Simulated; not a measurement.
Reactions of `Cl[SiH2]C[SiH2]Cl`.

Isolated molecules relaxed with PBE0-D4/def2-TZVP; ΔE leaves out vibrations. CCSD(T)/CBS is the MP2 limit (def2-TZVPP, def2-QZVPP) plus CCSD(T) − MP2 in def2-TZVPP, frozen cores. This one scheme is used for every species. One conformer a species, not always the lowest.

Q: Order these by ΔE at CCSD(T)/CBS, lowest first. (Best estimate.)
A. `Cl[SiH2]C[SiH2]Cl` + `CC(F)CF` → `C[SiH2]C[SiH2]Cl` + `FCC(F)Cl`
B. `Cl[SiH2]C[SiH2]Cl` + `O=CO` → `O=COC[SiH2]Cl` + `[SiH3]Cl`
C. `Cl[SiH2]C[SiH2]Cl` + `BNC` → `BN(C)[SiH2]Cl` + `C[SiH2]Cl`
D. `Cl[SiH2]C[SiH2]Cl` + `N[SiH2]OC[SiH3]` → `[SiH3]CO[SiH2]Cl` + `N[SiH2]C[SiH2]Cl`
E. `Cl[SiH2]C[SiH2]Cl` + CH₃NH₂ → `CNC[SiH2]Cl` + `[SiH3]Cl`
F. `Cl[SiH2]C[SiH2]Cl` + `CN[SiH2]F` → `CN([SiH2]F)[SiH2]Cl` + `C[SiH2]Cl`
G. `Cl[SiH2]C[SiH2]Cl` + `[SiH3]S` → `[SiH3]SC[SiH2]Cl` + `[SiH3]Cl`

A: F (-58.9 kJ/mol), C (-41.5 kJ/mol), D (+4.3 kJ/mol), G (+73.0 kJ/mol), E (+96.8 kJ/mol), B (+116.1 kJ/mol), A (+127.9 kJ/mol).

Largest T1 diagnostic: 0.016, for `O=CO`.

Wall times of runs on species here: CCSD(T)/def2-QZVPP single point (2 runs), 24 s to 8 min each. They ran on 2 threads of AMD EPYC (where recorded). Some shared hosts; development build.
